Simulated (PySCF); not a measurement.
Geometry (Å), atoms numbered from 1 in this order:
```xyz
17

C     1.204   -1.309   -0.533
C     0.352   -1.056    0.690
F    -0.636   -2.034    0.735
C    -0.322    0.312    0.745
Si   -1.848    0.430   -0.384
Si    0.848    1.773    0.472
H     2.085   -0.650   -0.545
H     1.559   -2.350   -0.526
H     0.633   -1.144   -1.459
H     0.966   -1.197    1.598
H    -0.725    0.456    1.765
H    -2.234    1.872   -0.495
H    -1.539   -0.071   -1.757
H    -3.007   -0.324    0.172
H     1.168    1.949   -0.978
H     0.199    3.018    0.977
H     2.132    1.556    1.212
```

- coordinates at the PBE0-D3(BJ)/def2-SVP level
- shielding tensors at CAM-B3LYP/pcSseg-1 (GIAO)
- program: PySCF 2.14.0 with density-fitted response routines
- a single conformation, non-relativistic, in vacuum, fast rotation and ring inversion assumed for equivalent nuclei

References, each an isolated molecule treated in the same way: ¹³C (σ = 182.45 ppm), ¹H (σ = 31.33 ppm), ²⁹Si (σ = 343.41 ppm) against TMS; ¹⁹F (σ = 189.10 ppm) vs CFCl3.

| atoms | nucleus | count | δ (ppm) |
| --- | --- | --- | --- |
| Si6 | ²⁹Si | 1 | -68.6 |
| C4 | ¹³C | 1 | ? |
| H10 | ¹H | 1 | 4.86 |
| H7/H8/H9 | ¹H | 3 | 1.31 |
| Si5 | ²⁹Si | 1 | ? |
| H12/H13/H14 | ¹H | 3 | 3.88 |
| F3 | ¹⁹F | 1 | -167.7 |
| C1 | ¹³C | 1 | 20.3 |
| C2 | ¹³C | 1 | 91.4 |
| H11 | ¹H | 1 | ? |
| H15/H16/H17 | ¹H | 3 | 3.71 |

Task: Estimate the values marked ?.

Result: 
- C4: 8.5 ppm, sp3 CH bonded to 2 Si; an electropositive neighbour leaves it electron-rich and shielded
- H11: 0.97 ppm, hydrogen on an sp3 CH bonded to 2 Si
- Si5: -73.6 ppm, silicon bonded to C, 3 H

Shifts are as computed, not scaled to solution data. Of 1211 compounds with measured shifts, 218 miss one by over three times the rms of a fit or turn the order of signals round; such compounds aren't used in these exercises. Unscaled 19F shifts against computed CFCl3 carry errors that often reach 10 to 50 ppm.

The CAM-B3LYP/pcSseg-1 NMR shielding run behind this (17 atoms in its input) took 29 s on one thread (processor not recorded).
